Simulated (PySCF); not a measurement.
# Ionisation energy of Md⁸⁸⁺ by level of theory

Md⁸⁸⁺ [Ne] 3s2 3p1 [3p1/2^1, M_J = 1/2] → Md⁸⁹⁺ [Ne] 3s2, as a difference of total energies. All numbers are calculated (PySCF 2.14, the two-component X2C-1e Hamiltonian, in an even-tempered Gaussian basis (17 s from 40 bohr⁻², ratio 2.4; 15 p from 52 bohr⁻², ratio 2.4; 4 d from 170 bohr⁻², ratio 2.6; 4 f from 250 bohr⁻², ratio 2.6)). Correlated levels: 1s2 frozen; the 50 highest virtual spinors dropped. "Screened" scales the spin-orbit matrix elements by Boettger's factors to mimic the two-electron term; Breit and QED terms are absent.

```json
{"method": "GHF (spin-free)", "ionisation energy (eV)": "13514.6"}
{"method": "GMP2 (spin-free)", "ionisation energy (eV)": "13515.5"}
{"method": "GHF (screened spin-orbit)", "ionisation energy (eV)": "14806.2"}
{"method": "GMP2 (screened spin-orbit)", "ionisation energy (eV)": "14805.8"}
```

Breit and QED terms and the two-electron picture change are absent.

The spin-free rows lack the spin-orbit shift.

For comparison: 14800 ± 300 eV (theoretical estimate listed by NIST; NIST Atomic Spectra Database, ionization energies).
